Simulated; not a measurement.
The O5–H6 bond of FGaH4O (SMILES O.[F][GaH2]) is stretched (multiplicity 1, the rest rigid).
Geometry at rest (charge 0, multiplicity 1):
```json
[
 {"atom": "Ga", "x (Å)": "0.3546", "y (Å)": "-0.4193", "z (Å)": "-0.0457"},
 {"atom": "H", "x (Å)": "0.6278", "y (Å)": "-1.1926", "z (Å)": "1.2783"},
 {"atom": "H", "x (Å)": "1.2666", "y (Å)": "-0.1870", "z (Å)": "-1.2956"},
 {"atom": "F", "x (Å)": "-1.4140", "y (Å)": "-0.2832", "z (Å)": "-0.4327"},
 {"atom": "O", "x (Å)": "0.0384", "y (Å)": "1.6280", "z (Å)": "0.6115"},
 {"atom": "H", "x (Å)": "-0.9085", "y (Å)": "1.5997", "z (Å)": "0.3859"},
 {"atom": "H", "x (Å)": "0.4416", "y (Å)": "2.3020", "z (Å)": "0.0500"}
]
```

Frozen-core correlation. Filled d and f shells under p-block atoms count as core.

Programs: an electronic-structure code (Gaussian orbitals).

FIC-MRCISD+Q on CASSCF(4,3)/cc-pVTZ, total energies (hartree):

```csv
R (Å),CASSCF,MRCISD,weight c² of the reference
0.974,-2100.058703,-2100.601376,0.89729
1.704,-2099.934076,-2100.468963,0.89519
3.116,-2099.879465,-2100.397907,0.89894
```

Question: Add the Davidson correction (E_MRCISD − E_CASSCF)(1 − c²)/c² and give the energies above the first point at the three levels.

Answer: 
Corrections (hartree): -0.062120, -0.062627, -0.058286. Above the first point (kcal/mol):
- R = 1.704 Å: CASSCF 78.2, MRCISD 83.1, with the correction 82.8
- R = 3.116 Å: CASSCF 112.5, MRCISD 127.7, with the correction 130.1

Doubts at one or more of the structures used: active orbitals that take no part (FIC-MRCISD+Q on CASSCF(4,3)/cc-pVTZ).

The program is an electronic-structure code.
